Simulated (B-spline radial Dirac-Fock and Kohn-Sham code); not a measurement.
# X-ray form factors of fermium in several charge states

Method: relativistic Hartree-Fock (Dirac-Fock) wave functions, averaged over the configuration. Computed with a radial atomic solver.

Configurations: Fm⁸⁰⁺ [Ar] 3d2; Fm⁸²⁺ [Ne] 3s2 3p6; Fm⁸³⁺ [Ne] 3s2 3p5. The first column is f₀ of Fm⁸⁰⁺, the others are differences from it.

```tsv
s (Å⁻¹)	Fm⁸⁰⁺	Δ Fm⁸²⁺	Δ Fm⁸³⁺
0	20.000	-2.000	-3.000
0.1	19.985	-1.998	-2.996
0.2	19.941	-1.990	-2.985
0.3	19.868	-1.978	-2.965
0.4	19.766	-1.961	-2.939
0.5	19.635	-1.940	-2.905
0.7	19.295	-1.884	-2.817
0.9	18.855	-1.812	-2.703
1.1	18.327	-1.726	-2.567
1.4	17.397	-1.576	-2.330
```
